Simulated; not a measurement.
Nudged elastic band run: B9H2N9O

Input file:

```yaml
crystal:
  lattice:
    - [7.53, 0.0, 0.0]
    - [-3.765, 6.521171, 0.0]
    - [0.0, 0.0, 11.0]
  atoms:
    - { symbol: B, position: [0.00810744, 0.00385415, 0.07200851] }
    - { symbol: "N", position: [0.22999867, 0.11530133, 0.07139038] }
    - { symbol: B, position: [0.00823005, 0.33826749, 0.07177285] }
    - { symbol: "N", position: [0.23003344, 0.44868992, 0.07084516] }
    - { symbol: B, position: [0.00787241, 0.67097521, 0.07126623] }
    - { symbol: "N", position: [0.23000566, 0.78199142, 0.07116198] }
    - { symbol: B, position: [0.34095905, 0.00408376, 0.07138887] }
    - { symbol: "N", position: [0.5633289, 0.1153044, 0.07171277] }
    - { symbol: B, position: [0.34113015, 0.33757118, 0.07138574] }
    - { symbol: "N", position: [0.56333672, 0.44865072, 0.07142657] }
    - { symbol: B, position: [0.34105114, 0.67087164, 0.07097819] }
    - { symbol: "N", position: [0.56330058, 0.78195672, 0.07093598] }
    - { symbol: B, position: [0.67378032, 0.00375906, 0.07168681] }
    - { symbol: "N", position: [0.89664464, 0.1153382, 0.07435691] }
    - { symbol: B, position: [0.67443776, 0.33765888, 0.07146892] }
    - { symbol: "N", position: [0.89668339, 0.44867778, 0.07134013] }
    - { symbol: B, position: [0.67445176, 0.67084091, 0.0713537] }
    - { symbol: "N", position: [0.89668623, 0.78198508, 0.07126985] }
    - { symbol: O, position: [0.8941723, 0.12909881, 0.36791958] }
    - { symbol: H, position: [0.88623958, 0.12357378, 0.27955321] }
    - { symbol: H, position: [0.7884164, 0.15947895, 0.39205049] }
basis:
  ecutwfc: 420.0
kpoints:
  mp_grid: { grid: [2, 2, 1] }
hamiltonian:
  xc: pbe
  dispersion: d3bj
scf:
  occupations: { method: gaussian, width: 0.02 }
  lower_state_search: "off"
neb:
  images: 3
  f_tol: 0.05
  initial_path: idpp
  max_iterations: 31
  final_atoms:
    - { symbol: B, position: [0.0077851, 0.00417426, 0.0713537] }
    - { symbol: "N", position: [0.23001957, 0.11531843, 0.07126985] }
    - { symbol: B, position: [0.00711366, 0.33709241, 0.07168681] }
    - { symbol: "N", position: [0.22997798, 0.44867155, 0.07435691] }
    - { symbol: B, position: [0.0077711, 0.67099223, 0.07146892] }
    - { symbol: "N", position: [0.23001673, 0.78201113, 0.07134013] }
    - { symbol: B, position: [0.34120575, 0.00430856, 0.07126623] }
    - { symbol: "N", position: [0.563339, 0.11532477, 0.07116198] }
    - { symbol: B, position: [0.34144078, 0.3371875, 0.07200851] }
    - { symbol: "N", position: [0.56333201, 0.44863468, 0.07139038] }
    - { symbol: B, position: [0.34156339, 0.67160084, 0.07177285] }
    - { symbol: "N", position: [0.56336678, 0.78202327, 0.07084516] }
    - { symbol: B, position: [0.67438448, 0.00420499, 0.07097819] }
    - { symbol: "N", position: [0.89663392, 0.11529007, 0.07093598] }
    - { symbol: B, position: [0.67429239, 0.33741711, 0.07138887] }
    - { symbol: "N", position: [0.89666224, 0.44863775, 0.07171277] }
    - { symbol: B, position: [0.67446349, 0.67090453, 0.07138574] }
    - { symbol: "N", position: [0.89667006, 0.78198407, 0.07142657] }
    - { symbol: O, position: [1.22750564, 0.46243216, 0.36791958] }
    - { symbol: H, position: [1.21957292, 0.45690713, 0.27955321] }
    - { symbol: H, position: [1.12174974, 0.4928123, 0.39205049] }
  order_check: true
```

Launched with:

```bash
$ dft run input.yaml --threads 1 --pin off --max-ram 3072MiB --backend cpu --events-out ev --progress --plain --runs-dir out
```

Output, in part (warnings, iteration lines):

```
NEB end point (image 0): max|allowed force component| = 1.734e-2 eV/Å (the criterion of neb.relax_end_points is 1.000e-2)
NEB end point (image 4): max|allowed force component| = 1.735e-2 eV/Å (the criterion of neb.relax_end_points is 1.000e-2)
NEB iter   1: max|band force component| = 5.283e0 eV/Å  barrier→ = 0.7066 eV  barrier← = 0.7066 eV  Δτ_max = 0.1865 Å  (35 SCF iters)
NEB iter   2: max|band force component| = 2.585e0 eV/Å  barrier→ = 0.1461 eV  barrier← = 0.1461 eV  Δτ_max = 0.2000 Å  (24 SCF iters)
NEB iter   3: max|band force component| = 7.875e0 eV/Å  barrier→ = 0.4911 eV  barrier← = 0.4911 eV  Δτ_max = 0.1012 Å  (24 SCF iters)
NEB iter   4: max|band force component| = 1.095e0 eV/Å  barrier→ = 0.0529 eV  barrier← = 0.0529 eV  Δτ_max = 0.0740 Å  (23 SCF iters)
NEB iter   5: max|band force component| = 3.479e-1 eV/Å  barrier→ = 0.0357 eV  barrier← = 0.0357 eV  CI = image 2  Δτ_max = 0.0275 Å  (18 SCF iters)
NEB iter   6: max|band force component| = 5.118e-2 eV/Å  barrier→ = 0.0339 eV  barrier← = 0.0339 eV  CI = image 2  Δτ_max = 0.0295 Å  (17 SCF iters)
NEB iter   7: max|band force component| = 2.261e-2 eV/Å  barrier→ = 0.0337 eV  barrier← = 0.0337 eV  CI = image 2  Δτ_max = 0.0884 Å  (17 SCF iters)
NEB iter   8: max|band force component| = 1.747e-1 eV/Å  barrier→ = 0.0332 eV  barrier← = 0.0332 eV  CI = image 2  Δτ_max = 0.1200 Å  (7 SCF iters)
NEB iter   9: max|band force component| = 1.963e-2 eV/Å  barrier→ = 0.0324 eV  barrier← = 0.0324 eV  CI = image 2  Δτ_max = 0.2000 Å  (21 SCF iters)
NEB iter  10: max|band force component| = 2.573e-1 eV/Å  barrier→ = 0.0312 eV  barrier← = 0.0312 eV  CI = image 2  Δτ_max = 0.1986 Å  (7 SCF iters)
NEB iter  11: max|band force component| = 8.045e-2 eV/Å  barrier→ = 0.0302 eV  barrier← = 0.0302 eV  CI = image 2  Δτ_max = 0.1971 Å  (21 SCF iters)
NEB iter  12: max|band force component| = 9.854e-2 eV/Å  barrier→ = 0.0294 eV  barrier← = 0.0294 eV  CI = image 2  Δτ_max = 0.1014 Å  (21 SCF iters)
NEB iter  13: max|band force component| = 5.512e-2 eV/Å  barrier→ = 0.0290 eV  barrier← = 0.0290 eV  CI = image 2  Δτ_max = 0.1005 Å  (20 SCF iters)
NEB iter  14: max|band force component| = 4.366e-2 eV/Å  barrier→ = 0.0286 eV  barrier← = 0.0286 eV  CI = image 2  CI's point: of a kind that is not told: the force calls were inconclusive, a negative curvature could not be distinguished from the path's own, the only one lies far off the path, or fixed occupations may fill a level only in part  Δτ_max = 0.0000 Å  (259 SCF iters)
```

It converged. The band force fell under the threshold earlier too, but the program's further tests of the path sent the band on. By the program's own check the climbing image is of a kind that is not told: the force calls were inconclusive, a negative curvature could not be distinguished from the path's own, the only one lies far off the path, or fixed occupations may fill a level only in part (lowest curvatures found: -0.15 and 0.03 eV/Å²). Limits of this set-up: slab without dipole correction.

Final band:

| image | path coordinate (Å) | energy (eV) |
| --- | --- | --- |
| 0 | 0.00 | 0.000 |
| 1 | 1.16 | 0.004 |
| 2 | 2.33 | 0.029 |
| 3 | 3.63 | 0.005 |
| 4 | 4.94 | 0.000 |

Time of the run: 7.7 min on 1 thread of Arm Neoverse V2 (shared host), peak memory 0.9 GiB.
